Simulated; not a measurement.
Results of a calculation; reference values are marked as such.
Pd15+, 31 electrons, occupied as [Ar] 3d10 4s2 4p1. Level of theory: scalar-relativistic Kohn-Sham, PBEsol, spin-polarised, spherical densities, point nucleus; open shells are filled with parallel spins first (spin-orbit coupling, left out, can overturn this in heavy ions) (a radial shooting solver on a logarithmic mesh with Libxc functionals).

Normalised radial functions P(r) = r R(r), r in bohr:

```
   r/bohr * 4s up, o 4s down, + 4d up (the largest magnitude, 1.3, reaches the edge; | marks zero, & curves that meet)
 0.001088                             +&
 0.001237                             +&
 0.001395                             +&
 0.001585                             + &
 0.001802                             + &
 0.002031                             + &
 0.002309                             + &
 0.002624                             + &
 0.002958                             +  &
 0.003362                             +  &
 0.003821                             +  &
 0.004343                             +   &
 0.004897                             +   &
 0.005566                             +   &
 0.006326                             +    &
 0.007132                             +    &
 0.008106                             +    &
 0.009213                             +     &
  0.01039                             +     &
  0.01181                             +     &
  0.01342                             +     &
  0.01513                             +     &
   0.0172                             +     &
  0.01954                             +     &
  0.02204                             +     &
  0.02504                             +    &
  0.02846                             +   &
  0.03209                             |+ &
  0.03648                             |&
  0.04146                             &+
  0.04674                           & |+
  0.05312                         &   | +
  0.06038                       &     |  +
  0.06862                     &       |  +
  0.07737                   &         |   +
  0.08794                   &         |     +
  0.09995                   &         |      +
   0.1127                    &        |       +
   0.1281                      &      |         +
   0.1456                          &  |          +
   0.1641                             |&           +
   0.1865                             |     &       +
    0.212                             |         &    +
    0.239                             |             &
   0.2717                             |            +  &
   0.3088                             |          +   &
   0.3482                             |       +   &
   0.3957                             |  +   &
   0.4497                          + &|
   0.5071                    &+       |
   0.5763            &  +             |
    0.655      &   +                  |
   0.7385  &   +                      |
   0.8394  & +                        |
    0.954     &                       |
    1.084        + &                  |
    1.222            +  &             |
    1.389                +   &        |
    1.579                     +  &    |
     1.78                        +  & |
    2.024                           +&|
      2.3                            +&
    2.593                             &
    2.947                             &
```

4s up: eigenvalue -394.06 eV, 3 radial nodes at r = 0.0401, 0.160, 0.444 bohr, <r> = 0.833 bohr, 90 % of the charge inside 1.18 bohr. 4s down: eigenvalue -391.04 eV, 3 radial nodes at r = 0.0401, 0.160, 0.443 bohr, <r> = 0.833 bohr, 90 % of the charge inside 1.18 bohr. 4d up (empty): eigenvalue -291.58 eV, 1 radial node at r = 0.425 bohr, <r> = 0.919 bohr, 90 % of the charge inside 1.34 bohr.

The run behind this took 0.18 s (wall time) on one thread (processor not recorded).
